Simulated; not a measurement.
Nb₃C₃, 6 atoms. Hardware: 4 threads of Arm Neoverse V2 on a shared host.

In the def2 sets Nb takes a core potential; there is no spin–orbit coupling. Correlated methods freeze 3 core orbitals; core or outer-core shells of Nb are correlated, in sets that lack core-valence functions.

(1) How many basis functions does each of these runs have, and roughly what does it cost? MP2/def2-TZVP, charge 0 doublet, energy, from earlier orbitals; r2SCAN-D4/def2-TZVP, charge 0 doublet, energy, from earlier orbitals; ωB97X-V/def2-TZVP, charge 0 doublet, energy, from earlier orbitals; LDA (SPW92)/def2-TZVP, charge 0 doublet, energy, from earlier orbitals; PBE0-D4/def2-TZVP, charge 0 doublet, energy, from earlier orbitals; PBE0-D4/def2-SVP, charge 0 doublet, relaxation, 14 steps; CCSD(T)/def2-SVP, charge 0 doublet, energy, from earlier orbitals; HF/STO-3G, charge 0 doublet, energy; B97M-V/def2-TZVP, charge 0 doublet, energy, from earlier orbitals; PBE-D4/def2-SVP, charge 0 doublet, energy, from earlier orbitals; PBE0-D4/def2-SVP, charge 0 doublet, energy, from earlier orbitals; PBE-D4/def2-TZVP, charge 0 doublet, energy and forces, from earlier orbitals.

## Answers

(1) Other jobs shared the machine, so times can vary by a factor of up to 3. A dash marks memory too small to be measured apart from the calling script's.

```csv
run,functions,fitting or Cholesky vectors,wall time,peak host memory (GiB)
"PBE-D4/def2-SVP, charge 0 doublet, energy, from earlier orbitals",135,1305,5.5 s,–
"LDA (SPW92)/def2-TZVP, charge 0 doublet, energy, from earlier orbitals",213,1494,8 s,0.72
"PBE-D4/def2-TZVP, charge 0 doublet, energy and forces, from earlier orbitals",213,1494,10 s,–
"HF/STO-3G, charge 0 doublet, energy",96,1238,13 s,0.56
"PBE0-D4/def2-SVP, charge 0 doublet, energy, from earlier orbitals",135,1440,15 s,0.75
"MP2/def2-TZVP, charge 0 doublet, energy, from earlier orbitals",213,1667,18 s,0.8
"PBE0-D4/def2-TZVP, charge 0 doublet, energy, from earlier orbitals",213,1653,28 s,1.2
"r2SCAN-D4/def2-TZVP, charge 0 doublet, energy, from earlier orbitals",213,1494,41 s,0.87
"B97M-V/def2-TZVP, charge 0 doublet, energy, from earlier orbitals",213,1494,83 s,1.2
"PBE0-D4/def2-SVP, charge 0 doublet, relaxation, 14 steps",135,1549,99 s,–
"ωB97X-V/def2-TZVP, charge 0 doublet, energy, from earlier orbitals",213,1566,1.7 min,1.7
"CCSD(T)/def2-SVP, charge 0 doublet, energy, from earlier orbitals",135,1419,4.9 min,3.6
```
